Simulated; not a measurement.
Program: an electronic-structure code. Geometries: PBE0-D4/def2-TZVP. ΔE: electronic, gas phase. CBS: MP2 limit from def2 TZ/QZ plus the TZ coupled-cluster correction, frozen cores. This one scheme is used for every species. Elements past krypton have def2 core potentials. For Sn outer-core shells are correlated without core-valence functions, which leaves a few kJ/mol of doubt a bond.

Consider the formal exchange of groups at a B–C bond: `BC(=C)Cl` + `[CH3][SnH2][SiH3]` → `[BH2][SnH]([CH3])[SiH3]` + `C=CCl`.

`BC(=C)Cl`:

```xyz
8

B    -1.131    0.498   -0.420
C     0.240    0.306    0.249
C     0.909   -0.849    0.164
Cl    0.944    1.625    1.143
H    -1.728    1.526   -0.345
H    -1.580   -0.431   -1.024
H     1.877   -1.007    0.627
H     0.468   -1.667   -0.393
```

`[CH3][SnH2][SiH3]`:

Cartesian coordinates in Å:
```
C 0.445 1.494 -1.160
Sn -0.450 -0.405 -0.719
Si -0.033 -1.067 1.723
H 0.260 1.757 -2.201
H 0.016 2.264 -0.518
H 1.520 1.447 -0.990
H -2.132 -0.315 -1.027
H 0.207 -1.588 -1.770
H -0.608 -0.044 2.638
H -0.653 -2.382 2.036
H 1.429 -1.160 1.988
```

`[BH2][SnH]([CH3])[SiH3]`:

Cartesian coordinates in Å:
```
B -2.171 -0.853 -0.335
Sn 0.048 -0.682 -0.115
C 0.700 -0.399 1.916
Si 0.802 1.375 -1.470
H -2.905 -0.306 0.434
H -2.654 -1.442 -1.255
H 0.878 -2.039 -0.760
H 1.777 -0.241 1.944
H 0.200 0.469 2.346
H 0.455 -1.279 2.511
H 2.277 1.544 -1.375
H 0.159 2.607 -0.935
H 0.434 1.246 -2.906
```

`C=CCl`:

Z-matrix (Å, degrees):
```
C
C 1 1.320
H 1 1.083 2 119.4
H 1 1.083 2 122.2 3 180.0
Cl 2 1.721 1 123.5 3 -180.0
H 2 1.083 1 123.6 3 -0.0
```

| species | SCS-MP2/def2-QZVPP energy (Eh) |
| --- | --- |
| `BC(=C)Cl` | -562.93680 |
| `[CH3][SnH2][SiH3]` | -545.67902 |
| `[BH2][SnH]([CH3])[SiH3]` | -571.03193 |
| `C=CCl` | -537.56935 |

Problem. Work out ΔE.

Solution. ΔE = (-571.03193) + (-537.56935) − (-562.93680) − (-545.67902) = 0.01454 Eh = +9.1 kcal/mol. CCSD(T)/CBS gives +8.5 kcal/mol.

Largest T1 diagnostic among the species: 0.013.

In def2-TZVPP, CCSD(T) changes the Hartree–Fock value by −1.9 kcal/mol (the triples alone add +0.2 kcal/mol) and MP2 changes it by −1.7 kcal/mol.

Wall-clock times of runs on species here (6 to 13 atoms): PBE0-D4/def2-TZVPP single point (4 runs), 0.6 to 3.3 s each on 2 to 4 threads; PBE0-D4/def2-TZVP relaxation (4 runs), 4.2 to 21 s each on 2 to 4 threads; MP2/def2-QZVPP single point (3 runs), 18 to 24 s each on 2 to 4 threads; CCSD(T)/def2-QZVPP single point, 41 s on 4 threads; CCSD(T)/def2-TZVPP single point (4 runs), 4.2 s to 2.7 min each on 2 to 4 threads; PBE0-D4/def2-TZVP vibrational analysis (3 runs), 15 s to 2 min each on 2 to 4 threads. They ran on various Arm Neoverse and Intel Xeon processors (where recorded). Some hosts were shared with other jobs. The program was a development build.
